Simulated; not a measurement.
Cost and result up the ladder for the cluster SiC₄ (5 atoms). Total charge 0; singlet. Geometry: r2SCAN-D4/def2-SVP.

Cartesian coordinates in Å:
```
Si 0.3597 0.9282 -0.6696
C 0.7624 -1.0880 -1.1831
C 0.0972 -0.9381 -0.0891
C -0.4851 -0.0630 0.8112
C -0.7342 1.1609 1.1306
```

The program on 4 threads of Intel Xeon 6975P-C on a shared host. Times are rough, and most runs start from the orbitals of an earlier one. PBE0-D4/def2-TZVP serves as the yardstick here, not as an exact answer. Binding counts from free atoms at the same level (Si triplet, C triplet; other spins of the atoms weren't run), without zero-point energy or a counterpoise term.

Correlated methods freeze 9 core orbitals. Another isomer (singlet) lies 0.62 eV lower at PBE0-D4/def2-TZVP; other spin states weren't run for this one.

Correlated methods converge slowly with the basis.

```csv
level,functions,binding energy per atom (eV),difference from PBE0-D4/def2-TZVP (eV)
CCSD(T)/def2-TZVPP,166,4.74,-0.30
r2SCAN-D4/def2-TZVP,161,4.99,-0.06
LDA (SPW92)/def2-TZVP,161,5.95,0.91
PBE0-D4/def2-TZVP,161,5.05,0.00
PBE-D4/def2-TZVP (with forces),161,5.29,0.24
BLYP-D4/def2-TZVP,161,5.01,-0.04
```

Estimate how long each takes.

LDA (SPW92)/def2-TZVP 0.35 s; BLYP-D4/def2-TZVP 0.55 s; PBE-D4/def2-TZVP (with forces) 0.7 s; r2SCAN-D4/def2-TZVP 0.9 s; PBE0-D4/def2-TZVP 1.1 s; CCSD(T)/def2-TZVPP 5.5 s. On shared hardware such times vary by a factor of up to 3.
